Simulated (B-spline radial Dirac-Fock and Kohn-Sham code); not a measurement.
## Ionisation of each subshell: Np³¹⁺

System: neptunium as Np³¹⁺, configuration [Kr] 4d10 4f14 5s2; nuclear rms radius 5.7436 fm (A = 237).

The run's input, task.json:

```json
{"items": [{
  "Z": 93,
  "q": 31,
  "cfg": [[1, 0, 2], [2, 0, 2], [2, 1, 6], [3, 0, 2], [3, 1, 6], [3, 2, 10], [4, 0, 2], [4, 1, 6], [4, 2, 10], [4, 3, 14], [5, 0, 2]],
  "A": 237,
  "rrms": 5.7436,
  "do": ["binding"]
}]}
```

Launch: `python xray_run.py task.json out`

Calculated with a radial atomic solver, using Dirac-Fock ΔSCF + Breit + QED. Correlation energy is missing from these numbers. Energies are counted from the vacuum level.

All terms are in eV, carry their sign (relaxation lowers the binding energy) and add up to the binding energy; ⟨r⟩ is the mean radius of the orbital in the initial state.

```
subshell  −ε (Koopmans)  relaxation    Breit  self-energy  vacuum polarisation  binding energy  ⟨r⟩ (bohr)
      1s       120468.3      -88.51  -497.88      -356.68                90.52        119615.7       0.013
      2s        23520.5      -47.20   -62.36       -58.77                14.39         23366.6       0.056
   2p1/2        22697.1      -52.90  -103.09        -5.46                 1.75         22537.4       0.045
   2p3/2        18650.1      -46.84   -54.75        -5.43                -0.43         18542.6       0.055
      3s         6699.2      -21.42   -12.79       -13.88                 3.38          6654.5       0.144
   3p1/2         6325.5      -22.93   -21.34        -1.66                 0.45          6280.0       0.136
   3p3/2         5377.9      -19.78   -10.73        -1.47                -0.13          5345.8       0.154
   3d3/2         4793.5      -23.20    -9.62         0.85                -0.15          4761.4       0.133
   3d5/2         4603.5      -22.16    -6.50         0.37                -0.14          4575.0       0.138
      4s         2390.3       -4.99    -3.37        -3.77                 0.92          2379.1       0.312
   4p1/2         2218.7       -5.20    -5.48        -0.40                 0.12          2207.7       0.310
   4p3/2         1962.5       -3.97    -2.58        -0.35                -0.05          1955.6       0.344
   4d3/2         1691.2       -4.31    -2.03         0.24                -0.05          1685.0       0.338
   4d5/2         1643.3       -3.94    -1.26         0.12                -0.04          1638.1       0.348
   4f5/2         1287.9       -4.73    -0.52         0.22                -0.04          1282.9       0.331
   4f7/2         1275.2       -4.52    -0.17         0.17                -0.04          1270.7       0.336
      5s         1109.7       -0.50    -1.11        -1.19                 0.29          1107.2       0.603
```

For the deepest level, K (1s), the Breit terms make up -0.416 % of the binding energy, QED -0.223 % and orbital relaxation -0.074 %.

Going to the tabulated ground configuration of the next ion removes an electron from O1 (5s), computed at 1107.2 eV. NIST lists 1130 ± 60 eV as the ionisation energy of this species (theoretical), +22.80 eV from the computed value, within the stated uncertainty.
